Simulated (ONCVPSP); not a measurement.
Before and after: ONCV potential for Th

ONCVPSP 4.0.1 input, shortened (lines: element, Z, core and valence counts, functional; n l f; lmax; l rc ep ncon nbas qcut; lloc lpopt rc5 dvloc0; l nproj debl; icmod fcfact rcfact), PBE, scalar-relativistic:

```
  Th 90.00   13    4        4      upf
    1    0    2.00
    2    0    2.00
    2    1    6.00
    3    0    2.00
    3    1    6.00
    3    2   10.00
    4    0    2.00
    4    1    6.00
    4    2   10.00
    4    3   14.00
    5    0    2.00
    5    1    6.00
    5    2   10.00
    6    0    2.00
    6    1    6.00
    6    2    2.00
    7    0    1.00
    3
    0    2.70    0.00    4    7    4.40
    1    2.10    0.00    3    8    4.40
    2    2.60    0.00    4    9    3.30
    3    2.90    0.20    4    8    4.30
    4    5    2.05   -1.00
    0    2    2.30
    1    2    1.80
    2    2    3.70
    3    3    2.50
    3    4.75    1.40
```

In the f channel the program set the typed energies aside and used -0.360, 2.140, 4.640 Ha.

Change: core correction Teter function, fcfact 4.75, rcfact 1.44.

Cutoffs: the cutoffs (Ha) at which the residual kinetic energy of the hardest occupied pseudo-wave falls to 1 and 0.1 mHa per electron; they do not see the model core or the augmentation charge, which bear on the density cutoff. Errors are all-electron minus pseudo energies relative to the spin-unpolarised reference configuration.

Q: What does the change do?

A: The potential gets neither clearly harder nor softer (8.8 Ha and 36 Ha → 8.8 Ha and 36 Ha); of the 4 tests that both files solve, the error grows in 1 and shrinks in 0 by more than 15 % and 0.3 meV (median size 9.6 → 12.6 meV); neither file shows a bound ghost. A model core, the more so a compact one, raises the density cutoff, which this test does not measure.

| quantity | base | changed |
| --- | --- | --- |
| cutoff, loose | 8.8 Ha | 8.8 Ha |
| cutoff, tight | 36 Ha | 36 Ha |
| bound ghosts | none | none |
| GHOST(+) flags under 300 eV | p at 114.6 eV | p at 114.6 eV |
| error for 6s2 6p6 6d2 7s2, meV [ΔE -6.89 eV] | -0.4 | -0.7 |
| error for 6s2 6p6 6d2 7s0, meV [ΔE 12.18 eV] | -9.2 | -10 |
| error for 6s2 6p6 6d1 7s0, meV [ΔE 31.00 eV] | -10.0 | -15 |
| error for 6s2 6p6 6d3 7s0, meV [ΔE 0.91 eV] | -16 | -17 |
| s: phases at 2.73 bohr within 0.05 rad from the reference energy up to (Ha; the scan ends near 5) | 1.2 | 1.2 |
| p: phases at 2.13 bohr within 0.05 rad from the reference energy up to (Ha; the scan ends near 5) | 2.4 | 2.4 |
| d: phases at 2.64 bohr within 0.05 rad from the reference energy up to (Ha; the scan ends near 5) | 2.1 | 2.1 |
| f: phases at 2.94 bohr within 0.05 rad from the reference energy up to (Ha; the scan ends near 5) | 0.2 | 0.2 |
| rms error of d²Exc/dni dnj with the model core, mHa | 1.32 | 1.58 |

Base: The cutoffs count occupied waves only; projector 3 of the f channel, the hardest unoccupied one, needs 45 Ha at the loose tolerance. Changed file: The cutoffs count occupied waves only; projector 3 of the f channel, the hardest unoccupied one, needs 45 Ha at the loose tolerance.

Of two timed runs behind this, the shorter took 4.9 s of wall time and the longer 5 s, on one thread (processor not recorded).
